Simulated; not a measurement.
Results of a calculation; reference values are marked as such.
Sg4+, 102 electrons, occupied as [Xe] 4f14 5d10 5f14 6s1.5 6p6 6d2 7d0.5 (fractional occupations, a model configuration). Code: a radial shooting solver on a logarithmic mesh with Libxc functionals. Model: scalar-relativistic Kohn-Sham, PBEsol, spin-unpolarised, spherical densities, point nucleus.

Local quantities along the radius. ELF = 1/(1 + alpha^2) is the electron localisation function; alpha = (tau - tau_W)/tau_unif compares the Pauli kinetic energy density with that of the uniform gas; r v_xc is r times the local exchange-correlation potential (hartree bohr); -r V(r) is the screened charge that the Kohn-Sham potential presents (atomic units); 4 pi r^2 rho is in e/bohr. tau is taken from the large components.

r (bohr)    ELF    alpha   r v_xc  -r V(r)  4 pi r^2 rho
0.001061  1.000  0.01897  -0.1890    105.2         53.36
0.001473  0.999  0.02511  -0.2254    104.8         73.74
0.002029  0.999  0.03504  -0.2683    104.3         97.69
0.002816  0.997  0.05340  -0.3186    103.7         124.2
0.003878  0.992  0.08919  -0.3707    102.8         147.4
0.005384  0.971   0.1716  -0.4220    101.7         161.3
0.007414  0.880   0.3694  -0.4629    100.2         159.7
0.01029   0.585   0.8420  -0.4919    98.21         145.6
0.01417   0.342    1.388  -0.5232    95.71         138.2
0.01952   0.438    1.132  -0.6171    92.57         159.6
0.0271    0.702   0.6509  -0.7673    88.53         203.6
0.03732   0.725   0.6165  -0.8689    83.64         215.5
0.0518    0.428    1.155  -0.8892    77.59         180.6
0.07134   0.424    1.167  -0.9956    70.66         182.9
0.09903   0.694   0.6639   -1.210    62.58         215.4
0.1364    0.469    1.064   -1.208    53.90         166.7
0.1893    0.437    1.136   -1.306    44.58         149.2
0.2607    0.708   0.6418   -1.515    35.61         156.4
0.3619    0.361    1.331   -1.313    27.19         80.98
0.4984    0.511   0.9774   -1.391    20.01         63.31
0.6919    0.606   0.8066   -1.482    13.78         52.95
0.9528    0.447    1.112   -1.346    9.441         28.66
1.323     0.510   0.9805   -1.219    6.840         14.03
1.822     0.356    1.345  -0.9565    5.527         4.704
2.529     0.039    4.968  -0.5997    4.823        0.8651
3.482     0.006    13.09  -0.4234    4.513        0.2414
4.834     0.015    8.105  -0.4730    4.492        0.1354
6.657     0.002    20.25  -0.3313    4.333       0.02227
9.241     0.000    200.0  -0.1273    4.127     0.0005136

On this mesh the ELF has minima near r = 0.014, 0.061, 0.16, 0.42, 0.95 bohr, which separate the shells, and maxima near 0.032 (0.75), 0.099 (0.69), 0.26 (0.71), 0.58 (0.65), 1.3 (0.51).

Time and hardware: the run behind this needed 0.27 s on one thread (processor not recorded).
